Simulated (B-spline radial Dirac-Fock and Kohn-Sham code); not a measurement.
**X-ray form factors of uranium in several charge states**

The computed values come from a radial finite-basis atomic code: relativistic Hartree-Fock (Dirac-Fock) wave functions, averaged over the configuration.

Configurations: U⁷⁶⁺ [Ne] 3s2 3p4; U⁷⁷⁺ [Ne] 3s2 3p3; U⁸⁰⁺ [Ne] 3s2; U⁸⁴⁺ [He] 2s2 2p4; U⁸⁵⁺ [He] 2s2 2p3; U⁸⁷⁺ [He] 2s2 2p1. The first column is f₀ of U⁷⁶⁺, the others are differences from it.

| s (Å⁻¹) | U⁷⁶⁺ | Δ U⁷⁷⁺ | Δ U⁸⁰⁺ | Δ U⁸⁴⁺ | Δ U⁸⁵⁺ | Δ U⁸⁷⁺ |
| --- | --- | --- | --- | --- | --- | --- |
| 0 | 16.000 | -1.000 | -4.000 | -8.000 | -9.000 | -11.000 |
| 0.05 | 15.997 | -1.000 | -3.998 | -7.997 | -8.997 | -10.997 |
| 0.1 | 15.988 | -0.998 | -3.993 | -7.990 | -8.989 | -10.989 |
| 0.15 | 15.973 | -0.996 | -3.985 | -7.977 | -8.976 | -10.975 |
| 0.2 | 15.952 | -0.993 | -3.973 | -7.959 | -8.958 | -10.956 |
| 0.25 | 15.926 | -0.989 | -3.958 | -7.935 | -8.934 | -10.931 |
| 0.3 | 15.893 | -0.985 | -3.940 | -7.907 | -8.905 | -10.901 |
| 0.35 | 15.855 | -0.979 | -3.919 | -7.874 | -8.871 | -10.865 |
| 0.4 | 15.811 | -0.973 | -3.894 | -7.836 | -8.832 | -10.824 |
| 0.45 | 15.762 | -0.966 | -3.866 | -7.793 | -8.788 | -10.778 |
| 0.5 | 15.707 | -0.958 | -3.835 | -7.745 | -8.739 | -10.727 |
| 0.6 | 15.581 | -0.940 | -3.765 | -7.635 | -8.627 | -10.609 |
| 0.7 | 15.434 | -0.919 | -3.683 | -7.508 | -8.496 | -10.473 |
| 0.8 | 15.268 | -0.896 | -3.591 | -7.365 | -8.349 | -10.318 |
| 0.9 | 15.083 | -0.869 | -3.489 | -7.206 | -8.186 | -10.147 |
| 1 | 14.881 | -0.841 | -3.378 | -7.032 | -8.008 | -9.960 |
| 1.1 | 14.664 | -0.811 | -3.260 | -6.846 | -7.817 | -9.759 |
| 1.2 | 14.433 | -0.779 | -3.134 | -6.649 | -7.614 | -9.546 |
| 1.4 | 13.934 | -0.711 | -2.866 | -6.226 | -7.178 | -9.086 |
| 1.6 | 13.397 | -0.639 | -2.582 | -5.775 | -6.714 | -8.595 |
